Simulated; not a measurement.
The numbers below are computed, except where a source is named.
Species: Ds I. Configuration: [Rn] 5f14 6d9 7s1 (a chosen configuration; the ground configuration is not known).

Code: a radial shooting solver on a logarithmic mesh with Libxc functionals. Model: scalar-relativistic Kohn-Sham, revPBE, spin-unpolarised, spherical densities, finite nucleus; Fermi nuclear charge, rms radius 6.05 fm (estimated from 0.836 A^(1/3) + 0.57 fm).

Energy parts (hartree):
| part | energy |
|---|---|
| total | -44675.1742 |
| kinetic | 58208.3530 |
| electron-nucleus | -118247.5662 |
| Hartree | 16024.1948 |
| exchange-correlation | -660.1559 |

Orbitals (lengths in bohr, moments of r in powers of bohr; <r^-3> diverges for s and p1/2; r(max) is where P^2 peaks):
orbital  occ.  eigenvalue (hartree)      <r^2>       <r^4>  <r^-3>    r(max)
1s          2             -6722.248  0.0001500   6.989e-08       -  0.005536
2s          2             -1356.019   0.002185   8.616e-06       -   0.03555
2p          6             -1032.196   0.002233  0.00001010  106400   0.03265
3s          2             -361.3366    0.01418   0.0003059       -    0.1026
3p          6             -274.6952    0.01680   0.0004420   27770    0.1106
3d         10             -219.9700    0.01431   0.0003550    2505   0.09151
4s          2             -101.8821    0.06345    0.005734       -    0.2274
4p          6             -73.82378    0.07953    0.009132    7994    0.2531
4d         10             -52.98715    0.08579     0.01112   678.1    0.2558
4f         14             -33.34409    0.07802     0.01026   158.9    0.2160
5s          2             -25.70554     0.2469     0.08451       -    0.4546
5p          6             -16.43265     0.3294      0.1527    2244    0.5186
5d         10              -8.92512     0.4264      0.2671   166.6    0.5714
5f         14              -2.04447     0.6607      0.7522   27.24    0.6394
6s          2              -4.33417      1.059       1.582       -    0.9108
6p          6              -1.93304      1.697       4.244   418.6     1.109
6d          9              -0.20717      4.490       40.09   14.92     1.494
7s          1              -0.28957      8.022       104.6       -     2.221

The highest occupied level is 6d at -5.637 eV. The electron density at the nucleus is 3.365e+07 e/bohr^3 (large components only). The density falls to 0.001 e/bohr^3 at r = 4.43 bohr. Summed over all electrons, <r^2> = 79.56 bohr^2, which gives a Langevin (diamagnetic) susceptibility term of -63 x 10^-6 cm^3/mol.

The run behind this needed 0.3 s of wall time on one thread (processor not recorded).
